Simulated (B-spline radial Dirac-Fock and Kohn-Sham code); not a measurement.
Calculated with a B-spline atomic structure program, using independent-particle radiative and Coulomb Auger rates from relativistic LDA hole-state orbitals, with Dirac-Fock energies. Free neutral atoms.

Q: Order these holes by fluorescence yield, smallest first.
A. Mc M4 (3d3/2)
B. Pr L2 (2p1/2)
C. Tb M5 (3d5/2)
D. Cd M5 (3d5/2)
E. Pt L3 (2p3/2)

A: D (0.000230), C (0.00818), A (0.107), B (0.126), E (0.300).
